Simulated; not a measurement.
Reactions of C₄H₉Cl₃Sn, SMILES `CC(C)[CH2][Sn]([Cl])([Cl])[Cl]`.

Computed with an electronic-structure code on PBE0-D4/def2-TZVP structures; ΔE is electronic, products minus reactants. CBS: MP2 limit from def2 TZ/QZ plus the TZ coupled-cluster correction, frozen cores. This one scheme is used for every species. Functionals use def2-TZVPP. B3LYP here is the variant with VWN-RPA as its local correlation; programs differ in this. Elements past krypton have def2 core potentials. For Ga, I, Sn outer-core shells are correlated without core-valence functions, which leaves a few kJ/mol of doubt a bond. Scalar relativity is left out up to krypton. One conformer a species, not always the lowest.

| reaction | CCSD(T)/CBS(def2) (kJ/mol) |
| --- | --- |
| `CC(C)[CH2][Sn]([Cl])([Cl])[Cl]` + NH₃ → `[NH2][Sn]([Cl])([Cl])[Cl]` + `CC(C)C` | 9 |
| `CC(C)[CH2][Sn]([Cl])([Cl])[Cl]` + `C[CH](C)[Ga]([OH])[SH]` → `CC(C)[O][Ga]([SH])[CH](C)C` + `[CH3][Sn]([Cl])([Cl])[Cl]` | 41 |
| `CC(C)[CH2][Sn]([Cl])([Cl])[Cl]` + `CCNC` → `CC[N](C)[Sn]([Cl])([Cl])[Cl]` + `CC(C)C` | -2 |
| `CC(C)[CH2][Sn]([Cl])([Cl])[Cl]` + HI → `[Cl][Sn]([Cl])([Cl])[I]` + `CC(C)C` | ? |

Question: Fill in the missing values. (Best estimate.)

Answer: The calculation gave: `CC(C)[CH2][Sn]([Cl])([Cl])[Cl]` + HI → `[Cl][Sn]([Cl])([Cl])[I]` + `CC(C)C`: -95.0 kJ/mol.

Largest T1 diagnostic: 0.012, for `C[CH](C)[Ga]([OH])[SH]`.

Wall-clock times of runs on species here: PBE0-D4/def2-TZVP vibrational analysis (8 runs), 3.6 s to 8.9 min each. They ran on 2 to 5 threads of various AMD EPYC, Arm Neoverse and Intel Xeon processors (where recorded), plus one NVIDIA H100 GPU for one of the runs. Some shared hosts and GPUs; development build.
